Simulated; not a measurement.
**Ligand exchange: Si(CH3)3Cl + C2H3FGe → Si(CH3)3F + C2H3ClGe**

Species: Si(CH3)3Cl (chlorotrimethylsilane), singlet; C2H3FGe `C#[C][GeH2][F]`, singlet; Si(CH3)3F (trimethylsilyl fluoride), singlet; C2H3ClGe `C#[C][GeH2][Cl]`, singlet. The partners trade Cl for F: Si–Cl and Ge–F bonds give way to Si–F and Ge–Cl.

Shapes, held fixed at every level: PBE0-D4/def2-TZVP. Programs: an electronic-structure code. The zero-point and thermal change to 298 K, harmonic and unscaled (PBE0-D4/def2-TZVP), is 0.0 kJ/mol.

```json
{"level": "r2SCAN-D4/def2-TZVPP", "kind": "meta-GGA", "ΔH(298 K) (kJ/mol)": "-50.2", "less CCSD(T)/def2-TZVPP": "+1.4", "core time (sum over the molecules)": "55 s"}
{"level": "BHLYP-D4/def2-TZVPP", "kind": "global hybrid", "ΔH(298 K) (kJ/mol)": "-54.2", "less CCSD(T)/def2-TZVPP": "-2.6", "core time (sum over the molecules)": "40 s"}
{"level": "PBE0-D4/def2-TZVPP", "kind": "global hybrid", "ΔH(298 K) (kJ/mol)": "-49.4", "less CCSD(T)/def2-TZVPP": "+2.2", "core time (sum over the molecules)": "39 s"}
{"level": "wB97X-V/def2-TZVPP", "kind": "range-separated hybrid", "ΔH(298 K) (kJ/mol)": "-48.5", "less CCSD(T)/def2-TZVPP": "+3.1", "core time (sum over the molecules)": "93 s"}
{"level": "MP2/def2-TZVPP", "kind": "perturbation theory", "ΔH(298 K) (kJ/mol)": "-49.3", "less CCSD(T)/def2-TZVPP": "+2.3", "core time (sum over the molecules)": "–"}
{"level": "CCSD(T)/def2-SVP", "kind": "coupled cluster or CI", "ΔH(298 K) (kJ/mol)": "-41.0", "less CCSD(T)/def2-TZVPP": "+10.6", "core time (sum over the molecules)": "76 s"}
{"level": "CCSD/def2-SVP", "kind": "coupled cluster or CI", "ΔH(298 K) (kJ/mol)": "-42.0", "less CCSD(T)/def2-TZVPP": "+9.6", "core time (sum over the molecules)": "–"}
{"level": "CCSD(T)/def2-TZVPP", "kind": "coupled cluster or CI", "ΔH(298 K) (kJ/mol)": "-51.6", "less CCSD(T)/def2-TZVPP": "0.0", "core time (sum over the molecules)": "82 min"}
```

The highest level, CCSD(T)/def2-TZVPP, gives ΔH(298 K) = -51.6 kJ/mol; the levels span -54.2 to -41.0. The column of differences is taken from that level and isn't an error. No measured value is set beside it here. Relativity is left out for Ge unless named. Correlated rows may include outer-core shells of Ge, which these sets cover unevenly. Core time is wall time times threads, on shared x86 and Arm servers, and rough.

Wall times with 7 to 14 atoms in the input: PBE0-D4/def2-TZVPP single point (4 runs), 1.4 to 4.8 s each; BHLYP-D4/def2-TZVPP single point (4 runs), 1.4 to 5 s each; r2SCAN-D4/def2-TZVPP single point (4 runs), 1.9 to 7 s each; CCSD(T)/def2-SVP single point (4 runs), 2 to 9.5 s each; wB97X-V/def2-TZVPP single point (4 runs), 3.3 to 12 s each; PBE0-D4/def2-TZVP vibrational analysis (4 runs), 50 s to 4.7 min each; CCSD(T)/def2-TZVPP single point (4 runs), 28 s to 16 min each. They ran on 2 to 4 threads of AMD EPYC 7B13 or Arm Neoverse V1 (where recorded). This isn't a like-for-like benchmark. Some hosts were shared with other jobs. The program was a development build.
